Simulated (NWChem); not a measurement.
Molecule: InH₂OF₃; SMILES of its parts O.[F][In]([F])[F]

```xyz
7

In    -0.1111    -0.1864     0.0389
F     -0.9262     0.4750     1.6814
F      0.8226    -1.8856    -0.0301
F     -0.7345     0.6496    -1.6373
O      1.2927     1.5854    -0.2173
H      0.8315     1.8897    -1.0224
H      1.1682     2.2756     0.4494
```
Atoms are numbered in this order, from 1.

Level: PBE0/def2-SVP with def2 effective core potentials on In (NWChem), optimised geometry, unscaled harmonic frequencies. def2 effective core potentials on In; no spin-orbit coupling.

Q: List the harmonic frequencies with IR intensities, and the thermochemistry.

A: 
```csv
frequency (cm⁻¹),IR intensity (km/mol)
62,2.2
93,2.9
117,30.9
119,24.1
173,105.4
324,57.8
331,36.6
551,203.8
582,13.7
613,70.3
646,77.5
712,118.6
1603,85.7
3704,117.0
3879,167.8
```

| Property | Result |
|---|---|
| zero-point energy | 19.3 kcal/mol |
| thermal correction to the enthalpy at 298.15 K (with zero-point energy) | 24.9 kcal/mol |
| heat capacity Cv | 23.9 cal/(mol K) |
| entropy at 298.15 K and 1 atm (symmetry number 1) | 90.4 cal/(mol K) |

Rigid rotor and harmonic oscillator; modes under 100 cm⁻¹ make the entropy uncertain.
